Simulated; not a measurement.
Reactions of `[SiH3][Se][GaH][Cl]`.

Program: an electronic-structure code. Geometries: PBE0-D4/def2-TZVP. ΔE: electronic, gas phase. CBS: MP2 limit from def2 TZ/QZ plus the TZ coupled-cluster correction, frozen cores. This one scheme is used for every species. For Ga, Se outer-core shells are correlated without core-valence functions, which leaves a few kJ/mol of doubt a bond. Scalar relativity is left out up to krypton. One conformer a species, not always the lowest.

Task: Order these by ΔE at CCSD(T)/CBS, lowest first. (An estimate is asked.)
A. `[SiH3][Se][GaH][Cl]` + `BCl` → `[SiH3][Se]BCl` + `[Cl][GaH2]`
B. `[SiH3][Se][GaH][Cl]` + H₂O → `[OH][GaH][Cl]` + `[SiH3][SeH]`
C. `[SiH3][Se][GaH][Cl]` + acetylene → `C#C[Se][SiH3]` + `[Cl][GaH2]`
D. `[SiH3][Se][GaH][Cl]` + ethylmethylamine → `CC[N](C)[GaH][Cl]` + `[SiH3][SeH]`

Result: A (+0.42 eV), B (+0.53 eV), D (+0.61 eV), C (+1.62 eV).

Largest T1 diagnostic: 0.013, for `[OH][GaH][Cl]`.

Wall times of runs on species here: PBE0-D4/def2-TZVP vibrational analysis (9 runs), 0.8 s to 3.1 min each. They ran on 2 to 4 threads of AMD EPYC 7R13 or Arm Neoverse V2 (where recorded), plus one NVIDIA H100 GPU for one of the runs. Some shared hosts and GPUs; development build.
